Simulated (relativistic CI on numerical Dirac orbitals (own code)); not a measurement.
**Radial parameters of Ts⁷⁹⁺**

These numbers are calculated, not measured: Dirac-Coulomb-Breit CI, KLI orbitals optimised for each configuration, model QED (radiative potential, 1s self-energy scaled to tabulated hydrogen-like ionisation energies up to Z = 110 and extrapolated), unscaled Slater integrals (own radial code, finite nucleus).

Slater integrals F^k, G^k are unscaled and averaged over j, outside the closed core [Ar] 3d10; ζ comes from projecting the Hamiltonian with its Breit term on Σ l·s of the shell.

- 4s²4p⁶4d²: F^2(4d,4d) = 450750, F^4(4d,4d) = 306890, ζ(4d) = 648750 cm⁻¹; <r>(4d) = 0.2186, <r^2>(4d) = 0.05489 (bohr units).
- 4s²4p⁶4d4f: ζ(4d) = 648290, F^2(4d,4f) = 457940, F^4(4d,4f) = 295430, G^1(4d,4f) = 424680, G^3(4d,4f) = 305310, G^5(4d,4f) = 228220, ζ(4f) = 149360 cm⁻¹; <r>(4d) = 0.2187, <r^2>(4d) = 0.05495, <r>(4f) = 0.1987, <r^2>(4f) = 0.04436 (bohr units).
- 4s²4p⁵4d³: ζ(4p) = 6.4742e+06, F^2(4d,4d) = 450760, F^4(4d,4d) = 306890, F^2(4p,4d) = 449000, G^1(4p,4d) = 542520, G^3(4p,4d) = 347680, ζ(4d) = 648100 cm⁻¹; <r>(4p) = 0.2149, <r^2>(4p) = 0.05296, <r>(4d) = 0.2186, <r^2>(4d) = 0.05489 (bohr units).

Task: Give the Racah parameters of the d shell in 4s²4p⁶4d².

Result: B = F²/49 − 5F⁴/441 = 5720 cm⁻¹ and C = 35F⁴/441 = 24356 cm⁻¹.

Averages of the first 10 configurations, taken without configuration mixing, which lowers the lowest level and can move excited configurations by several eV; other configurations of the list can lie among them:

| Configuration | Parity | States | Average energy above the lowest level (eV) |
| --- | --- | --- | --- |
| 4s²4p⁶4d² | even | 45 | 249.1 |
| 4s²4p⁶4d4f | odd | 140 | 752.0 |
| 4s²4p⁵4d³ | odd | 720 | 1113.3 |
| 4s²4p⁵4d²4f | even | 3780 | 1611.6 |
| 4s4p⁶4d³ | even | 240 | 2169.2 |
| 4s4p⁶4d²4f | odd | 1260 | 2667.4 |
| 4s²4p⁶4f5s | odd | 28 | 2352.5 |
| 4s²4p⁶4d5s | even | 20 | 1850.9 |
| 4s²4p⁶4d5p | odd | 60 | 2329.6 |
| 4s²4p⁶4f² | even | 91 | 1260.4 |

Timing: the calculation behind this took 2.1 s on one thread of AMD EPYC 7R43 (Zen 3). The host was shared with other jobs, which can slow a run.
